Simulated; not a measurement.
A set of 12 reactions (ligand exchange), with CCSD(T)/CBS values in kJ/mol:

```json
{"reaction": "`BNC(=N)F` + `CC(N)O` → `BNC(C)O` + `N=C(N)F`", "ΔE": "-28.6"}
{"reaction": "`O[BH][GaH][GeH3]` + `[SiH3]S` → `[SiH3][S][GeH3]` + `O[BH][GaH2]`", "ΔE": "-6.6"}
{"reaction": "`[NH2][Mg][SH]` + H–F → `[NH2][Mg][F]` + H₂S", "ΔE": "-42.5"}
{"reaction": "`C=N[SiH2]O[SiH3]` + `O[SiH3]` → `[SiH3]O[SiH2]O[SiH3]` + `C=N`", "ΔE": "-79.6"}
{"reaction": "`BB[SiH2]C` + `N[SiH2]F` → `C[SiH2]N[SiH2]F` + `BB`", "ΔE": "-64.9"}
{"reaction": "`COC[SiH2]P` + CH₃OH → `CO[SiH2]P` + `COC`", "ΔE": "-104.7"}
{"reaction": "`Cl[SiH2][ZnH]` + `BNC` → `BN(C)[SiH2]Cl` + `[ZnH2]`", "ΔE": "-29.6"}
{"reaction": "`C[SiH](Cl)[GeH3]` + `S[SiH2]Cl` → `C[SiH](Cl)S[SiH2]Cl` + GeH₄", "ΔE": "-59.0"}
{"reaction": "`O[BH][GeH2][CH2]O` + `N#CO` → `N#COBO` + `O[CH2][GeH3]`", "ΔE": "-139.1"}
{"reaction": "`O[SiH](O)N[SiH](O)Cl` + H₂S → `O[SiH](O)S` + `N[SiH](O)Cl`", "ΔE": "22.8"}
{"reaction": "`O[Si]1(S)C[SiH2]1` + NH₃ → `N[Si]1(O)C[SiH2]1` + H₂S", "ΔE": "10.5"}
{"reaction": "`[AlH2][CH]1C[SiH2]1` + `O[SiH2][AlH2]` → `[AlH2][O][SiH2][AlH2]` + `C1C[SiH2]1`", "ΔE": "-132.5"}
```

Gas-phase electronic energies from the program, PBE0-D4/def2-TZVP geometries. CCSD(T)/CBS adds triple-zeta CCSD(T) − MP2 to the extrapolated MP2 energy (def2 sets, frozen cores). This one scheme is used for every species. Functionals use def2-TZVPP. B3LYP here is the variant with VWN-RPA as its local correlation; programs differ in this. For Ga, Ge, Mg outer-core shells are correlated without core-valence functions, which leaves a few kJ/mol of doubt a bond. Scalar relativity is left out up to krypton. Each species was taken in one conformer, which may not be the lowest.

**Question.** Give the mean, mean absolute and largest difference (level minus CCSD(T)/CBS, kJ/mol) for: PBE-D4, PBE0-D4, B3LYP-D4, ωB97M-V, PBE, B3LYP, HF/def2-TZVPP, MP2/def2-TZVPP, SCS-MP2/def2-TZVPP, CCSD/def2-TZVPP, MP2/def2-QZVPP, SCS-MP2/def2-QZVPP, HF/CBS(def2), MP2/CBS(def2). (Estimate.)

**Answer.** The calculation gave: 
```json
{"level": "PBE-D4", "mean": "7.2", "mean absolute": "9.8", "largest": "22.2"}
{"level": "PBE0-D4", "mean": "4.3", "mean absolute": "6.1", "largest": "13.6"}
{"level": "B3LYP-D4", "mean": "-1.5", "mean absolute": "3.1", "largest": "-8.3"}
{"level": "ωB97M-V", "mean": "-1.6", "mean absolute": "2.2", "largest": "-4.5"}
{"level": "PBE", "mean": "8.0", "mean absolute": "11.7", "largest": "24.8"}
{"level": "B3LYP", "mean": "-0.3", "mean absolute": "7.3", "largest": "14.3"}
{"level": "HF/def2-TZVPP", "mean": "-9.7", "mean absolute": "10.8", "largest": "-28.5"}
{"level": "MP2/def2-TZVPP", "mean": "-3.3", "mean absolute": "4.1", "largest": "-12.0"}
{"level": "SCS-MP2/def2-TZVPP", "mean": "-4.8", "mean absolute": "5.1", "largest": "-10.1"}
{"level": "CCSD/def2-TZVPP", "mean": "-1.6", "mean absolute": "3.3", "largest": "-6.8"}
{"level": "MP2/def2-QZVPP", "mean": "-3.4", "mean absolute": "4.2", "largest": "-9.8"}
{"level": "SCS-MP2/def2-QZVPP", "mean": "-5.0", "mean absolute": "5.0", "largest": "-9.8"}
{"level": "HF/CBS(def2)", "mean": "-11.1", "mean absolute": "12.1", "largest": "-30.9"}
{"level": "MP2/CBS(def2)", "mean": "-2.8", "mean absolute": "4.1", "largest": "-9.5"}
```

The largest T1 diagnostic in the set is 0.016, for `[ZnH2]` (customary mark 0.02).

CCSD(T)/CBS is a level of theory with its own doubt, and the functionals carry their triple-zeta basis error, so these figures describe this set and don't rank the functionals.

Wall times of runs on species here (2 to 14 atoms): PBE-D4/def2-TZVPP single point (46 runs), 0.2 to 5.5 s each on 2 to 4 threads, plus one NVIDIA H100 GPU for 2 of the runs; B3LYP-D4/def2-TZVPP single point (46 runs), 0.25 to 9 s each on 2 to 4 threads, plus one NVIDIA H100 GPU for 2 of the runs; wB97M-V/def2-TZVPP single point (46 runs), 0.55 to 20 s each on 2 to 4 threads, plus one NVIDIA H100 GPU for 2 of the runs; CCSD(T)/def2-QZVPP single point (7 runs), 0.75 to 87 s each on 2 threads, plus one NVIDIA H100 GPU for one of the runs; PBE0-D4/def2-TZVP relaxation (46 runs), 0.6 s to 3.2 min each on 2 to 4 threads, plus one NVIDIA H100 GPU for 2 of the runs; PBE0-D4/def2-TZVP vibrational analysis (38 runs), 1.2 s to 4.2 min each on 2 to 4 threads. They ran on various AMD EPYC, Arm Neoverse and Intel Xeon processors (where recorded). Some hosts and some GPUs were shared, so the times are rough. The program was a development build.
